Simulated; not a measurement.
Species: CH4Si, charge 0, singlet. CH4Si (SMILES C=[SiH2]).
wB97X-D3(BJ)/def2-SVP geometry:
```xyz
6

C     -0.8469     0.7100     0.3278
Si     0.4029    -0.3378    -0.1560
H     -0.8599     1.1848     1.3137
H     -1.6897     0.9525    -0.3268
H      0.4374    -0.9903    -1.4876
H      1.5527    -0.6781     0.7172
```
Charge 0, spin multiplicity 1.

Hartree-Fock and CCSD(T) correlation energies in hartree. Open shells are spin-unrestricted; no spin-orbit coupling. Cores are frozen in correlated methods. No relativity. The restricted determinant of CH4Si (C=[SiH2], singlet) is unstable towards broken spin symmetry in at least one set run.

```
basis        X       E(HF)  E(corr, CCSD(T))
-----------  -  ----------  ----------------
cc-pV(T+d)Z  3  -329.08912          -0.34052
cc-pV(Q+d)Z  4  -329.09550          -0.35668
cc-pV(5+d)Z  5  -329.09684          withheld
```

Problem. Fit E(corr) = E∞ + A/X³ to X = 3 and 4, predict X = 5, and compare with the run.

Solution. A = (-0.34052 - (-0.35668))/(1/27 - 1/64) = 0.7547; E∞ = -0.35668 - A/64 = -0.36847; at X = 5, E∞ + A/125 = -0.36243. The run gave -0.36176, 0.67 mEh above the prediction. The same form on X = 4 and 5 gives E∞ = -0.36709, 1.38 mEh above the first estimate.
